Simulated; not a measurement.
Reaction (substitution at a C–Ge bond): `C[CH2][Ge][NH2]` + `N=C=CO` → `CCN=C=CO` + `[NH2][GeH]`

Isolated molecules relaxed with PBE0-D4/def2-TZVP; ΔE leaves out vibrations. CBS: MP2 limit from def2 TZ/QZ plus the TZ coupled-cluster correction, frozen cores. DFT in def2-TZVPP. B3LYP here is the variant with VWN-RPA as its local correlation; programs differ in this. For Ge outer-core shells are correlated without core-valence functions, which leaves a few kJ/mol of doubt a bond. Scalar relativity is left out up to krypton. One conformer a species, not always the lowest.

| level | ΔE (eV) |
| --- | --- |
| PBE-D4 | 0.32 |
| PBE0-D4 | 0.32 |
| ωB97M-V | 0.33 |
| B3LYP | 0.26 |
| HF/def2-TZVPP | 0.19 |
| SCS-MP2/def2-TZVPP | 0.33 |
| MP2/CBS(def2) | 0.41 |
| CCSD/CBS(def2) | 0.37 |

(1) What does CCSD(T)/CBS give? (An estimate is asked.)

Largest T1 diagnostic among the species: 0.015.

Answers

(1) The program gave: +0.38 eV. The listed levels differ from it by -0.06, -0.06, -0.05, -0.12, -0.19, -0.05, 0.03, -0.01 eV.

In def2-TZVPP, CCSD(T) changes the Hartree–Fock value by +0.16 eV (the triples alone add +0.01 eV) and MP2 changes it by +0.18 eV. The D4 term adds +0.04 eV with B3LYP and +0.02 eV with PBE0; it sums over pairs of atoms, weighted by their polarisabilities, and B3LYP, whose exchange is more repulsive, gets the larger term.

CCSD(T)/CBS has its own doubt, a few kJ/mol and more with outer-core shells, so smaller differences from it don't rank the levels.

Wall-clock times of runs on species here (5 to 13 atoms): PBE-D4/def2-TZVPP single point (4 runs), 1.1 to 2.9 s each; B97M-V/def2-TZVPP single point (3 runs), 2.5 to 9.5 s each; PBE0-D4/def2-TZVP relaxation (4 runs), 7 to 57 s each; PBE0-D4/def2-TZVP vibrational analysis (3 runs), 20 to 94 s each. They ran on 2 to 4 threads of various Arm Neoverse and Intel Xeon processors (where recorded). Some hosts were shared, so the times are rough. The program was a development build.
